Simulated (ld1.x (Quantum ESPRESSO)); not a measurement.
Pseudopotential generation for V (Z = 23): TM, PW91, scalar-relativistic.

Input for ld1.x (Quantum ESPRESSO) 7.5:

```
&input
   title='V', zed=23., rel=1, dft='PW91', iswitch=3,
   config='[Ar] 3d3 4s2 4p0',
   nld=3, rlderiv=3.00, eminld=-2.0, emaxld=5.0, deld=0.02
 /
 &inputp
   pseudotype=2, tm=.true., lloc=1,
   nlcc=.false.,
   file_pseudopw='V.UPF', file_wfcaegen='ae.wfc', file_wfcncgen='nc.wfc', file_beta='beta', file_chi='chi'
 /
3
4S  1  0   2.00   0.00  2.75  2.75  0.0
3D  3  2   3.00   0.00  2.10  2.10  0.0
4P  2  1   0.00   0.00  2.50  2.50  0.0
 &test
   configts(1)='3d3 4s2 4p0'
 /
```

Command:

```bash
ld1.x < V.in > V.out
```

The program printed (shortened: banner, matrices, multipoles, cross overlaps and the repeated all-electron block are left out):

```
Program LD1 v.7.5
     --------------------------- All-electron run ----------------------------

     V
     scalar relativistic calculation

     atomic number is 23.00
     dft =PW91   lsd =0 sic =0 latt =0  beta=0.20 tr2=1.0E-14
     Exchange-correlation= PW91
                           (   1   4   2   2   0   0   0)
     mesh =1181 r(mesh) = 100.93793 a.u. xmin = -7.00 dx = 0.01250
     1 Ry =  13.60569312 eV, c = 137.03599908

     n l     nl                  e(Ry)          e(Ha)          e(eV)
     1 0     1S 1( 2.00)      -394.4017      -197.2008     -5366.1082
     2 0     2S 1( 2.00)       -44.3045       -22.1522      -602.7929
     2 1     2P 1( 6.00)       -37.0041       -18.5021      -503.4669
     3 0     3S 1( 2.00)        -5.1625        -2.5812       -70.2389
     3 1     3P 1( 6.00)        -3.2401        -1.6201       -44.0838
     3 2     3D 1( 3.00)        -0.3844        -0.1922        -5.2302
     4 0     4S 1( 2.00)        -0.3489        -0.1744        -4.7470
     4 1     4P 1( 0.00)        -0.1091        -0.0546        -1.4845

     final scf error:  7.2E-15 reached in  39 iterations

     Etot =   -1898.572726 Ry,    -949.286363 Ha,  -25831.397879 eV

     Ekin =    1916.112833 Ry,     958.056417 Ha,   26070.043195 eV
     Encl =   -4518.221644 Ry,   -2259.110822 Ha,  -61473.537149 eV
     Eh   =     794.337515 Ry,     397.168757 Ha,   10807.512459 eV
     Exc  =     -90.801429 Ry,     -45.400715 Ha,   -1235.416384 eV

     normalization and overlap integrals

     s(1S/1S) =  1.000000  <r> =   0.0664  <r2> =    0.0059  r(max) =   0.0435
     s(2S/2S) =  1.000000  <r> =   0.3083  <r2> =    0.1123  r(max) =   0.2565
     s(2P/2P) =  1.000000  <r> =   0.2740  <r2> =    0.0926  r(max) =   0.2074
     s(3S/3S) =  1.000000  <r> =   0.9484  <r2> =    1.0381  r(max) =   0.8204
     s(3P/3P) =  1.000000  <r> =   1.0164  <r2> =    1.2186  r(max) =   0.8411
     s(3D/3D) =  1.000000  <r> =   1.4473  <r2> =    2.8463  r(max) =   0.8954
     s(4S/4S) =  1.000000  <r> =   3.3440  <r2> =   12.9553  r(max) =   2.7580
     s(4P/4P) =  1.000000  <r> =   4.7478  <r2> =   26.7265  r(max) =   3.6310

     ------------------------ End of All-electron run ------------------------

     --------------------- Generating NC pseudopotential ---------------------

      Generating local pot.: lloc=1, matching radius rcloc =   2.5000

      Wfc   4S  rcut= 2.758  Using Troullier-Martins method

      Wfc   3D  rcut= 2.095  Using Troullier-Martins method

     ------------------- End of pseudopotential generation -------------------

     Computing logarithmic derivative in   2.99150
     Message from routine run_pseudo:
     Warning: convergence not achieved
     Computing logarithmic derivative in   2.99150
     Computing the partial wave expansion
     R is outside the sphere for l=    0 j= 0.00
       no projector for channel:   1
     R is outside the sphere for l=    2 j= 0.00

     ---------------------- Testing the pseudopotential ----------------------

     V
     scalar relativistic calculation

     atomic number is 23.00   valence charge is  5.00
     dft =PW91   lsd =0 sic =0 latt =0  beta=0.20 tr2=1.0E-14
     mesh =1181 r(mesh) = 100.93793 xmin = -7.00 dx = 0.01250

     n l     nl             e AE (Ry)        e PS (Ry)    De AE-PS (Ry)
     3 2     3D   1( 3.00)       -0.38441       -0.38441        0.00000
     1 0     4S   1( 2.00)       -0.34890       -0.34890        0.00000
     2 1     4P   1( 0.00)       -0.10911       -0.10911       -0.00000

     eps = 1.8E-10  iter =201

     Etot =   -1898.572726 Ry,    -949.286363 Ha,  -25831.397879 eV
     Etotps =   -11.623272 Ry,      -5.811636 Ha,    -158.142666 eV

     Ekin =      20.057739 Ry,      10.028869 Ha,     272.899437 eV
     Encl =     -22.079748 Ry,     -11.039874 Ha,    -300.410272 eV
     Ehrt =      10.666973 Ry,       5.333486 Ha,     145.131558 eV
     Ecxc =      -3.091585 Ry,      -1.545793 Ha,     -42.063161 eV
     Epseu=     -17.176650 Ry,      -8.588325 Ha,    -233.700227 eV

     ---------------------- End of pseudopotential test ----------------------
```

Note: ghost state, extra bound levels that the all-electron valence spectrum of the same l lacks: s at -80.8 eV. A true bound ghost makes a file unfit for plane-wave use.

Generation and configuration tests took about 6.3 s on one core of a shared server CPU.

Transferability test of the new file with ld1.x, input:

```
&input
   title='V', zed=23., rel=1, dft='PW91', iswitch=2,
   config='[Ar] 3d3 4s2 4p0'
 /
 &test
   file_pseudo='V.UPF', nconf=8,
   configts(1)='3d3 4s2 4p0',
   configts(2)='3d3 4s1 4p0',
   configts(3)='3d3 4s0 4p0',
   configts(4)='3d2 4s0 4p0',
   configts(5)='3d3.5 4s1.5 4p0',
   configts(6)='3d4 4s1 4p0',
   configts(7)='3d3 4s1.5 4p0',
   configts(8)='3d2 4s2 4p0'
 /
```

```bash
ld1.x < V.test.in > V.test.out
```

Pseudopotential blocks of its output, shortened (energy terms left out; the distinct warnings before each block abridged to one line each):

```
     Warning: convergence not achieved
     ---------------------- Testing the pseudopotential ----------------------

     n l     nl             e AE (Ry)        e PS (Ry)    De AE-PS (Ry)
     3 2     3D   1( 3.00)       -0.38441       -0.38441        0.00000
     1 0     4S   1( 2.00)       -0.34890       -0.34890        0.00000
     2 1     4P   1( 0.00)       -0.10911       -0.10911       -0.00000

     eps = 1.2E-10  iter =201

     Etot =   -1898.572726 Ry,    -949.286363 Ha,  -25831.397879 eV
     Etotps =   -11.623272 Ry,      -5.811636 Ha,    -158.142666 eV

     ---------------------- End of pseudopotential test ----------------------

          Warning: convergence not achieved
     ---------------------- Testing the pseudopotential ----------------------

     n l     nl             e AE (Ry)        e PS (Ry)    De AE-PS (Ry)
     3 2     3D   1( 3.00)       -0.93444       -0.93714        0.00270
     1 0     4S   1( 1.00)       -0.80474       -0.80424       -0.00050
     2 1     4P   1( 0.00)       -0.50560       -0.50619        0.00059

     eps = 2.4E-11  iter =201

     Etot =   -1898.000498 Ry,    -949.000249 Ha,  -25823.612318 eV
     Etotps =   -11.050915 Ry,      -5.525458 Ha,    -150.355364 eV
     dEtot_ae =       0.572228 Ry
     dEtot_ps =       0.572356 Ry,   Delta E=      -0.000128 Ry

     ---------------------- End of pseudopotential test ----------------------

          ---------------------- Testing the pseudopotential ----------------------

     n l     nl             e AE (Ry)        e PS (Ry)    De AE-PS (Ry)
     3 2     3D   1( 3.00)       -1.57290       -1.56943       -0.00347
     1 0     4S   1( 0.00)       -1.31532       -1.29096       -0.02436  !
     2 1     4P   1( 0.00)       -0.96412       -0.94782       -0.01630  !

     eps = 7.3E-15  iter = 11

     Etot =   -1896.947720 Ry,    -948.473860 Ha,  -25809.288543 eV
     Etotps =   -10.006036 Ry,      -5.003018 Ha,    -136.139049 eV
     dEtot_ae =       1.625006 Ry
     dEtot_ps =       1.617236 Ry,   Delta E=       0.007770 Ry

     ---------------------- End of pseudopotential test ----------------------

          ---------------------- Testing the pseudopotential ----------------------

     n l     nl             e AE (Ry)        e PS (Ry)    De AE-PS (Ry)
     3 2     3D   1( 2.00)       -2.72455       -2.72635        0.00180
     1 0     4S   1( 0.00)       -2.05831       -2.00242       -0.05589  !
     2 1     4P   1( 0.00)       -1.62491       -1.60520       -0.01971  !

     eps = 1.9E-16  iter = 12

     Etot =   -1894.816479 Ry,    -947.408240 Ha,  -25780.291541 eV
     Etotps =    -7.870383 Ry,      -3.935192 Ha,    -107.082022 eV
     dEtot_ae =       3.756247 Ry
     dEtot_ps =       3.752888 Ry,   Delta E=       0.003359 Ry

     ---------------------- End of pseudopotential test ----------------------

          Warning: convergence not achieved
     ---------------------- Testing the pseudopotential ----------------------

     n l     nl             e AE (Ry)        e PS (Ry)    De AE-PS (Ry)
     3 2     3D   1( 3.50)       -0.26938       -0.25886       -0.01052  !
     1 0     4S   1( 1.50)       -0.31483       -0.31488        0.00005
     2 1     4P   1( 0.00)       -0.09254       -0.09369        0.00115

     eps = 8.1E-11  iter =201

     Etot =   -1898.569390 Ry,    -949.284695 Ha,  -25831.352487 eV
     Etotps =   -11.617118 Ry,      -5.808559 Ha,    -158.058945 eV
     dEtot_ae =       0.003336 Ry
     dEtot_ps =       0.006153 Ry,   Delta E=      -0.002817 Ry

     ---------------------- End of pseudopotential test ----------------------

          Warning: convergence not achieved
     ---------------------- Testing the pseudopotential ----------------------

     n l     nl             e AE (Ry)        e PS (Ry)    De AE-PS (Ry)
     3 2     3D   1( 4.00)       -0.18228       -0.16787       -0.01441  !
     1 0     4S   1( 1.00)       -0.28752       -0.28989        0.00238
     2 1     4P   1( 0.00)       -0.08002       -0.08347        0.00345

     eps = 6.2E-11  iter =201

     Etot =   -1898.530903 Ry,    -949.265451 Ha,  -25830.828849 eV
     Etotps =   -11.571544 Ry,      -5.785772 Ha,    -157.438879 eV
     dEtot_ae =       0.041823 Ry
     dEtot_ps =       0.051727 Ry,   Delta E=      -0.009904 Ry

     ---------------------- End of pseudopotential test ----------------------

          Warning: convergence not achieved
     ---------------------- Testing the pseudopotential ----------------------

     n l     nl             e AE (Ry)        e PS (Ry)    De AE-PS (Ry)
     3 2     3D   1( 3.00)       -0.64727       -0.64858        0.00131
     1 0     4S   1( 1.50)       -0.57002       -0.57025        0.00023
     2 1     4P   1( 0.00)       -0.29886       -0.29927        0.00041

     eps = 1.4E-11  iter =201

     Etot =   -1898.343688 Ry,    -949.171844 Ha,  -25828.281657 eV
     Etotps =   -11.394145 Ry,      -5.697073 Ha,    -155.025240 eV
     dEtot_ae =       0.229038 Ry
     dEtot_ps =       0.229127 Ry,   Delta E=      -0.000088 Ry

     ---------------------- End of pseudopotential test ----------------------

          Warning: convergence not achieved
     ---------------------- Testing the pseudopotential ----------------------

     n l     nl             e AE (Ry)        e PS (Ry)    De AE-PS (Ry)
     3 2     3D   1( 2.00)       -1.28616       -1.31122        0.02506  !
     1 0     4S   1( 2.00)       -0.92403       -0.92829        0.00426
     2 1     4P   1( 0.00)       -0.58904       -0.59343        0.00438

     eps = 2.1E-11  iter =201

     Etot =   -1897.760313 Ry,    -948.880157 Ha,  -25820.344444 eV
     Etotps =   -10.796751 Ry,      -5.398376 Ha,    -146.897285 eV
     dEtot_ae =       0.812413 Ry
     dEtot_ps =       0.826520 Ry,   Delta E=      -0.014108 Ry

     ---------------------- End of pseudopotential test ----------------------
```
